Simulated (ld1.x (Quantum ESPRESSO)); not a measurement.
**americium (Am): what ld1.x (Quantum ESPRESSO) 7.5 does with a changed input**

Command:

```bash
ld1.x < Am.in > Am.out
```

Input:

```
&input
   title='Am', zed=95., rel=1, dft='PBE', iswitch=3,
   config='[Rn] 5f7 6d0 7s2 7p0',
   nld=4, rlderiv=4.55, eminld=-2.0, emaxld=5.0, deld=0.02
 /
 &inputp
   pseudotype=1, tm=.false., lloc=3,
   nlcc=.false.,
   file_pseudopw='Am.pp', file_wfcaegen='ae.wfc', file_wfcncgen='nc.wfc'
 /
4
7S  1  0   2.00   0.00  3.55  3.55  0.0
7P  2  1   0.00   0.00  4.20  4.20  0.0
6D  3  2   0.00   0.00  4.05  4.05  0.0
5F  4  3   7.00   0.00  1.75  1.75  0.0
 &test
   configts(1)='5f7 6d0 7s2 7p0'
 /
```

This is an input that runs to its end, with one change: tm switched.

Problem. How does the run end?

Solution. The program stops during the generation: "compute_chi: n is too large".

```

     normalization and overlap integrals

     s(1S/1S) =  1.000000  <r> =   0.0130  <r2> =    0.0002  r(max) =   0.0076
     s(2S/2S) =  1.000000  <r> =   0.0545  <r2> =    0.0035  r(max) =   0.0460
     s(2P/2P) =  1.000000  <r> =   0.0513  <r2> =    0.0032  r(max) =   0.0396
     s(3S/3S) =  1.000000  <r> =   0.1408  <r2> =    0.0227  r(max) =   0.1298
     s(3P/3P) =  1.000000  <r> =   0.1459  <r2> =    0.0247  r(max) =   0.1331
     s(4S/4S) =  1.000000  <r> =   0.3038  <r2> =    0.1041  r(max) =   0.2890
     s(4P/4P) =  1.000000  <r> =   0.3288  <r2> =    0.1227  r(max) =   0.3115
     s(3D/3D) =  1.000000  <r> =   0.1329  <r2> =    0.0206  r(max) =   0.1090
     s(5S/5S) =  1.000000  <r> =   0.6257  <r2> =    0.4375  r(max) =   0.5967
     s(5P/5P) =  1.000000  <r> =   0.7066  <r2> =    0.5602  r(max) =   0.6677
     s(4D/4D) =  1.000000  <r> =   0.3405  <r2> =    0.1333  r(max) =   0.3154
     s(6S/6S) =  1.000000  <r> =   1.3851  <r2> =    2.1454  r(max) =   1.2632
     s(5D/5D) =  1.000000  <r> =   0.8242  <r2> =    0.7715  r(max) =   0.7472
     s(4F/4F) =  1.000000  <r> =   0.3338  <r2> =    0.1300  r(max) =   0.2715
     s(6P/6P) =  1.000000  <r> =   1.7453  <r2> =    3.4414  r(max) =   1.5237
     s(5F/5F) =  1.000000  <r> =   1.3660  <r2> =    2.4192  r(max) =   0.9595
     s(6D/6D) =  1.000000  <r> =   3.7456  <r2> =   17.6540  r(max) =   2.4501
     s(7S/7S) =  1.000000  <r> =   4.0790  <r2> =   18.9238  r(max) =   3.4336
     s(7P/7P) =  1.000000  <r> =   6.4154  <r2> =   47.5986  r(max) =   5.1224

     ------------------------ End of All-electron run ------------------------

     --------------------- Generating NC pseudopotential ---------------------

      Generating local pot.: lloc=3, matching radius rcloc =   1.7500
     Message from routine compute phi:
     negative determinant

      ld=  -0.043620 f2ae -0.174335 faenor  0.402503
           0        1294        1293   99.099372407981818

 %%%%%%%%%%%%%%%%%%%%%%%%%%%%%%%%%%%%%%%%%%%%%%%%%%%%%%%%%%%%%%%%%%%%%%%%%%%%%%
     Error in routine compute_chi (1):
     n is too large
 %%%%%%%%%%%%%%%%%%%%%%%%%%%%%%%%%%%%%%%%%%%%%%%%%%%%%%%%%%%%%%%%%%%%%%%%%%%%%%

     stopping ...
```

Of two timed runs behind this (1 unconverged or failed), the shorter lasted 0.25 s of wall time and the longer 4.2 s, on one thread (processor not recorded).
